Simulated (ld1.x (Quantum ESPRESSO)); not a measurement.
Pseudopotential generation for Pa: PAW, LDA (PZ), scalar-relativistic.

protactinium (Pa), PAW, made with ld1.x (Quantum ESPRESSO) 7.5 (LDA (PZ), scalar-relativistic). Core [Xe] 4f14 5d10, reference 5f2 6s2 6p6 6d1 7s1 7p0 (charge +1). Waves: 6s (bound): rcut 1.90, rcutus 2.10 bohr; 7s (bound): rcut 1.90, rcutus 2.10 bohr; 6p (bound): rcut 2.70, rcutus 2.95 bohr; 7p (bound, empty): rcut 2.70, rcutus 2.95 bohr; 6d (bound): rcut 3.10, rcutus 3.95 bohr; 6d channel at 0.05 Ry: rcut 3.10, rcutus 3.95 bohr; 5f (bound): rcut 1.20, rcutus 1.40 bohr; 5f channel at 0.7 Ry: rcut 1.20, rcutus 1.40 bohr. Local part: all-electron potential smoothed inside 1.10 bohr (lloc = -1). Core correction: Bessel-smoothed model core inside 1.45 bohr. Augmentation charge: PSQ, inside the norm-conserving radii.

(1) Does the potential have ghost states?

(2) Is the overlap operator S = 1 + Σ q|β⟩⟨β| positive definite (Bessel basis up to 400 Ry)?

Results:

(1) Ghost state, extra bound levels that the all-electron valence spectrum of the same l lacks: s at -21359.8 eV (p, d not tested). A true bound ghost makes a file unfit for plane-wave use.

(2) No: its lowest eigenvalue is -0.908, in the d channel, so the generalised eigenproblem breaks down once the basis is large enough.

Its largest configuration-test error is -610 meV (5f1 6s2 6p6 6d0 7s0 7p0). Test run stopped at test 6 of 9 (negative rho), 1 before it not solved. Not counted: 5f2 6s2 6p6 6d1 7s0 7p0 (solver errors, printed error -3.3 eV).

Its overlap operator is not positive definite in a basis up to 400 Ry (lowest eigenvalue p -0.47, d -0.91), so the file is unfit for use: the generalised eigenproblem breaks down once the basis is large enough, and its test numbers describe a broken file.

The run behind this took 4.8 s of wall time on one thread (processor not recorded).
